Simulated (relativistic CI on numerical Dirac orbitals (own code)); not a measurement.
## Level scheme of Bk3+

These numbers are calculated, not measured: Dirac-Coulomb-Breit CI, separate exchange-only KLI orbitals for each configuration, model QED (radiative potential, 1s self-energy scaled to tabulated hydrogen-like ionisation energies), valence Slater integrals scaled by 0.85 (own radial code, finite nucleus).

Configurations in the expansion (outside the closed core [Rn]): 5f8.

The lowest level is 5f8 7F_6, with 75 % of that term; Hund's rules for 5f8 give 7F with J = 6, in agreement.

```
No.  Configuration  Term   J  E (eV)   %  Next component (%)  Landé g
  1            5f8    7F   6  0.0000  75               21 5G    1.450
  2            5f8    7F   4  0.5546  53               25 5D    1.443
  3            5f8    7F   5  0.5916  83               11 5G    1.462
  4            5f8    7F   3  0.9252  71               17 5D    1.461
  5            5f8    7F   2  0.9993  65               21 5D    1.458
  6            5f8    7F   1  1.1757  73               21 5D    1.466
  7            5f8    7F   0  1.2096  72               22 5D         
  8            5f8    7F   4  1.9564  39               38 5D    1.422
  9            5f8    3H   6  1.9885  21               13 3K    1.107
 10            5f8    5L  10  2.4605  68               25 3M    1.159
 11            5f8    5G   4  2.4962  23               19 5H    1.068
 12            5f8    5L   7  2.6119  24               23 5H    1.091
 13            5f8    5H   5  2.6628  32               27 5G    1.134
 14            5f8    3P   2  2.7200  42               24 7F    1.397
 15            5f8    5G   3  2.8203  45               20 5H    0.885
 16            5f8    5L   8  2.8334  46               18 3K    1.090
 17            5f8    5L   9  2.8502  69               14 5K    1.128
 18            5f8    5L   6  2.8981  38               21 3K    0.965
 19            5f8    5G   2  3.0446  71               21 3F    0.482
 20            5f8    5L   7  3.2908  40               37 5H    1.094
 21            5f8    5F   5  3.2922  38               24 5G    1.257
 22            5f8    5I   6  3.2926  27               22 3H    1.140
 23            5f8    5D   3  3.3347  51               16 7F    1.371
 24            5f8    3P   0  3.3456  38               34 1S         
 25            5f8    5F   4  3.4856  38               20 5G    1.223
 26            5f8    3H   5  3.4900  24               19 5G    1.130
 27            5f8    5I   7  3.6143  31               28 3I    1.135
 28            5f8    5I   8  3.6381  49               34 5L    1.155
 29            5f8    5I   4  3.7445  41               31 5G    0.861
 30            5f8    5F   1  3.7757  32               20 3D    0.826
 31            5f8    5F   2  3.8344  31               27 5D    1.393
 32            5f8    5H   4  3.8834  42               22 3H    0.956
 33            5f8    5D   3  3.9126  46               26 5F    1.375
 34            5f8    3O  10  3.9211  32               23 1N    1.020
 35            5f8    5G   6  3.9595  44               32 5H    1.221
 36            5f8    5K   9  3.9661  52               19 3L    1.162
 37            5f8    5H   3  3.9888  58               25 5G    0.680
 38            5f8    5F   2  4.0024  27               24 5D    1.232
 39            5f8    5I   5  4.0047  26               23 5K    0.965
 40            5f8    5H   6  4.0594  31               19 5I    1.109
 41            5f8    5K   8  4.0865  52               25 3K    1.116
 42            5f8    5G   5  4.1664  27               25 3G    1.122
 43            5f8    5D   3  4.1881  32               24 3D    1.335
 44            5f8    5F   1  4.1893  41               26 5D    0.860
 45            5f8    3I   6  4.2794  25               24 5L    1.013
```

Energies count from the lowest computed level.

The mean weight of the leading LS term, summed over parents, in these 45 levels is 44 %, and that of the leading jj configuration (from the same eigenvectors) 53 %.

One configuration and one scale for all Slater integrals: terms of lower spin can come out thousands of cm⁻¹ low, and their order can be wrong.

LS names give the leading component of a level, which can be under half, so a name can repeat, a term be missing and a line seem to break the LS rules.

Timing: the calculation behind this took 0.25 s of wall time on one thread (processor not recorded).
